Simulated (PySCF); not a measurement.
# [Ce(mal)]3+ at several levels of theory

Computed with PySCF 2.14.0 (density fitting, no spin-orbit coupling) at the geometry relaxed with PBE0:

```xyz
9
[Ce(mal)]3+ (singlet)
Ce    0.0000    0.0000   -0.6380
O     1.2436    0.0000    0.9388
O    -1.2436    0.0000    0.9388
C     1.2199    0.0000    2.2771
C    -1.2199    0.0000    2.2771
C     0.0000    0.0000    2.9537
H     2.2131    0.0000    2.7643
H    -2.2131    0.0000    2.7643
H     0.0000    0.0000    4.0553
```

```
level                                                          basis    state  HOMO (eV)  gap (eV)  charge on Ce1 (e)  population of f-type functions on Ce1 (polarisation alone where 4f lies in the core)  dipole about the centre of mass (D)  largest force component (eV/Å)
 PBE0  Ce lcecp-2-SVP with ECP46, O def2-SVP, C def2-SVP, H def2-SVP  singlet          –         –               2.37                                                                                  0.12                                 2.70                            0.01
TPSSh                                                       the same  singlet          –         –               2.34                                                                                  0.12                                 2.96                            0.75
 BP86                                                       the same  singlet          –         –               2.25                                                                                  0.12                                 3.43                            1.03
```

In the lcecp rows the 4f levels are missing from HOMO and gap, and the state counts the valence alone.

Charges are Mulliken's, which hang on the basis. The relaxation used the grid (50, 194), these runs (75, 302) or, all-electron (x2c bases, spin-free X2C Hamiltonian), (99, 590).

Task: What does PBE0 with Ce lcecp-2-TZVP with ECP46, O def2-TZVP, C def2-TZVP, H def2-TZVP give here?

Result: state singlet, charge on Ce1 (e) 2.41, population of f-type functions on Ce1 (polarisation alone where 4f lies in the core) 0.13, dipole about the centre of mass (D) 2.59, largest force component (eV/Å) 0.47. Time: 23 s on 2 threads of Arm Neoverse V1, on a shared host, from free ions and atoms.
